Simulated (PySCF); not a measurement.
Atom-mapped SMILES (the numbers label the heavy atoms): `[CH2:1]=[CH:2][c:3]1[n:4][n:5][cH:6][c:7]([CH3:8])[c:9]1[SiH3:10]`; H(Xn) means a hydrogen on atom n. Ha(C1) is cis to C3; Hb(C1) is trans to C3.

[PySCF: σ from GIAO-PBE0/pcSseg-1; GFN2-xTB geometry; non-relativistic Hamiltonian; no solvent model; rapidly exchanging positions averaged; one conformer]

Chemical shifts δ = σref − σ; $^{13}$C and $^{1}$H and $^{29}$Si vs TMS; $^{15}$N against NH3, all at this level.

| atoms | nucleus | count | Hirshfeld charge | δ (ppm) |
| --- | --- | --- | --- | --- |
| Si10 | $^{29}$Si | 1 | 0.31 | -89.3 |
| N4 | $^{15}$N | 1 | -0.09 | 440.5 |
| Hb(C1) | $^{1}$H | 1 | 0.05 | ? |
| C2 | $^{13}$C | 1 | -0.06 | 139.9 |
| N5 | $^{15}$N | 1 | -0.10 | ? |
| C1 | $^{13}$C | 1 | -0.07 | 132.4 |
| H(Si10) | $^{1}$H | 3 | -0.07 | 4.56 |
| Ha(C1) | $^{1}$H | 1 | 0.05 | 8.16 |
| C3 | $^{13}$C | 1 | 0.05 | ? |
| H(C8) | $^{1}$H | 3 | 0.05 | ? |
| H(C6) | $^{1}$H | 1 | 0.05 | 9.19 |
| C6 | $^{13}$C | 1 | 0.00 | 154.1 |
| C9 | $^{13}$C | 1 | -0.09 | ? |
| H(C2) | $^{1}$H | 1 | 0.04 | 7.04 |
| C7 | $^{13}$C | 1 | 0.02 | 146.9 |
| C8 | $^{13}$C | 1 | -0.11 | 24.6 |

Estimate the values marked ?.

Results:


- C3: 161.5 ppm, substituted aromatic carbon next to a ring nitrogen
- C9: 129.1 ppm, substituted aromatic carbon
- Hb(C1): 6.15 ppm, hydrogen on a terminal =CH2 carbon; attached to an sp2 carbon and in the plane of the double bond
- H(C8): 2.47 ppm, hydrogen on a methyl carbon on an aromatic ring; benzylic-type position, deshielded by the ring
- N5: 467.9 ppm, pyridine-type ring nitrogen

Shifts are as computed. Against solution values, carbons near 30 ppm lie about +3 ppm off and those near 130 ppm about +5 ppm. Of 1211 compounds with measured shifts, 218 miss one by over three times the rms of a fit or turn the order of signals round; such compounds aren't used in these exercises. Experimental scales use liquid or dissolved standards, which lie at an offset from isolated NH3 (liquid NH3: subtract about 20 ppm). Unscaled 15N shifts of sp2 nitrogen come out 20 to 40 ppm too high even then.

Timing: the PBE0/pcSseg-1 NMR shielding run behind this (20 atoms in its input) took 42 s (wall time) on one thread (processor not recorded).
